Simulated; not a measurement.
Reactions of `C[SiH2]S[SiH2][GaH2]`.

Calculated with an electronic-structure code (gas phase, PBE0-D4/def2-TZVP geometries, no zero-point term in ΔE). CCSD(T)/CBS adds triple-zeta CCSD(T) − MP2 to the extrapolated MP2 energy (def2 sets, frozen cores). This one scheme is used for every species. Functionals use def2-TZVPP. B3LYP here is the variant with VWN-RPA as its local correlation; programs differ in this. Elements past krypton have def2 core potentials. For Br, Ga, Te outer-core shells are correlated without core-valence functions, which leaves a few kJ/mol of doubt a bond. Scalar relativity is left out up to krypton. Each species was taken in one conformer, which may not be the lowest.

```csv
reaction,B3LYP-D4 (kcal/mol),r2SCAN-D4 (kcal/mol),HF/CBS(def2) (kcal/mol),ωB97X-V (kcal/mol)
`C[SiH2]S[SiH2][GaH2]` + `O[SiH](S)Cl` → `S[SiH](Cl)[O][GaH2]` + `C[SiH2]S[SiH3]`,-17.7,-16.6,-26.8,-18.5
`C[SiH2]S[SiH2][GaH2]` → `C[SiH2][S][GaH2]` + `[SiH2]`,49.2,55.3,39.1,51.9
`C[SiH2]S[SiH2][GaH2]` + HCl → `C[SiH2]S[SiH2]Cl` + `[GaH3]`,-16.9,-17.5,-25.7,-18.9
`C[SiH2]S[SiH2][GaH2]` + `C[Si](C)(C)F` → `C[Si](C)(C)[GaH2]` + `C[SiH2]S[SiH2]F`,6.9,7.9,4.5,6.8
`C[SiH2]S[SiH2][GaH2]` + `B1CN1` → `[GaH2][N]1BC1` + `C[SiH2]S[SiH3]`,-11.2,-10.9,-20.3,-12.2
`C[SiH2]S[SiH2][GaH2]` + `[SiH3][TeH]` → `C[SiH2][Te][SiH3]` + `S[SiH2][GaH2]`,1.0,1.1,-1.7,1.1
`C[SiH2]S[SiH2][GaH2]` → `S[SiH2][GaH2]` + `C[SiH]`,71.8,77.7,64.8,75.1
`C[SiH2]S[SiH2][GaH2]` + `CNC` → `C[SiH2]N(C)C` + `S[SiH2][GaH2]`,5.3,6.5,1.6,5.5
`C[SiH2]S[SiH2][GaH2]` + BH₃ → `[SiH3][GaH2]` + `BS[SiH2]C`,-7.8,-9.0,-10.5,-8.4
`C[SiH2]S[SiH2][GaH2]` + HBr → `C[SiH2]Br` + `S[SiH2][GaH2]`,-6.3,-6.4,-13.8,-7.1
```

Task: Give the CCSD(T)/CBS values in the same order. (An estimate is asked.)

Result: Computed: -17.3, 49.9, -16.8, 7.1, -11.8, 0.8, 74.0, 6.4, -7.1, -6.3 kcal/mol.

Largest T1 diagnostic: 0.014, for `[SiH2]`.

Wall times of runs on species here (2 to 16 atoms): PBE0-D4/def2-TZVPP single point (25 runs), 0.2 to 6.5 s each on 2 to 4 threads, plus one NVIDIA H100 GPU for 3 of the runs; PBE0-D4/def2-TZVP vibrational analysis (23 runs), 0.9 s to 3.1 min each on 2 to 4 threads, plus one NVIDIA H100 GPU for 3 of the runs. They ran on various AMD EPYC, Arm Neoverse and Intel Xeon processors (where recorded). Some hosts and some GPUs were shared, so the times are rough. The program was a development build.
